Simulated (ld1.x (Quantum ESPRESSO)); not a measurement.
**Am, ultrasoft: configuration errors across variants**

- Element: americium
- Generator: ld1.x (Quantum ESPRESSO) 7.5
- Type: ultrasoft
- Functional: PBE
- Relativity: fully relativistic
- Frozen core: [Xe] 4f14 5d10
- Valence charge: 17
- Reference configuration: 5f7 6s2 6p6 6d0 7s1.75 7p0.25
- Partial waves: 6s (bound): rcut 1.80, rcutus 2.20 bohr; 7s (bound): rcut 1.80, rcutus 2.20 bohr; 6p (bound): rcut 2.30, rcutus 2.65 bohr; 7p (bound): rcut 2.30, rcutus 2.65 bohr; 6d (bound, empty): rcut 3.15, rcutus 3.75 bohr; 6d channel at 5 Ry: rcut 3.15, rcutus 3.75 bohr; 5f (bound): rcut 1.25, rcutus 1.40 bohr; 5f channel at 0.2 Ry: rcut 1.25, rcutus 1.40 bohr
- Local potential: all-electron potential smoothed inside 1.30 bohr (lloc = -1)
- Core correction: a·sin(br)/r model core inside 1.30 bohr
- Augmentation charge: PSQ, inside the norm-conserving radii

Open shells are filled in proportion to 2j + 1 (rel_dist='average').

All-electron excitation energies from the reference (eV): (1) 5f7 6s2 6p6 6d0 7s2 7p0 -0.730; (2) 5f7 6s2 6p6 6d0 7s1 7p0 5.683; (3) 5f7 6s2 6p6 6d0 7s0 7p0 17.570; (4) 5f7 6s2 6p6 6d0 7s1.5 7p0 1.832; (5) 5f7 6s2 6p6 6d0.5 7s1.5 7p0 0.617; (6) 5f8 6s2 6p6 6d0 7s0 7p0 7.434; (7) 5f7 6s2 6p6 6d0 7s1 7p1 2.283.

The overlap operator is not positive definite (basis up to 400 Ry) in “base”, “augmentation PSQ, radius 1.05 bohr”, “local potential all-electron potential smoothed inside 1.92 bohr (lloc = -1)”, “waves 6d (bound): rcut 3.15, rcutus 4.46 bohr; 6d channel at 5 Ry: rcut 3.15, rcutus 4.46 bohr”. Such files are unfit for use, however small their errors in these radial tests.

2 further variants failed, have other tests or too few solved ones, and are left out.

Errors AE − PS in meV (a dash: test not solved or not reliable):

```csv
change,(1),(2),(3),(4),(5),(6),(7),bound ghosts
base,+0.2,-8.1,-48,-1.6,-0.1,-244,+0.2,not determined (overlap not positive)
"augmentation PSQ, radius 1.05 bohr",+0.1,-0.4,-3.2,-0.1,-0.1,-79,-0.7,not determined (overlap not positive)
local potential all-electron potential smoothed inside 1.92 bohr (lloc = -1),+0.2,-5.0,-43,-0.9,0.0,–,–,not determined (overlap not positive)
"waves 6d (bound): rcut 3.15, rcutus 4.46 bohr; 6d channel at 5 Ry: rcut 3.15, rcutus 4.46 bohr",+0.2,-8.1,-48,-1.6,-1.2,-244,+0.2,not determined (overlap not positive)
```

(1) Give the same row for: local potential all-electron potential smoothed inside 2.70 bohr (lloc = -2).

Results:

(1) +0.2, -6.3, -48, -1.1, -0.4, -197, +0.8; bound ghosts: not determined.

Run times: 5 timed runs behind this took 4.3 to 4.8 s of wall time each (median 4.8 s), on one thread (processor not recorded).
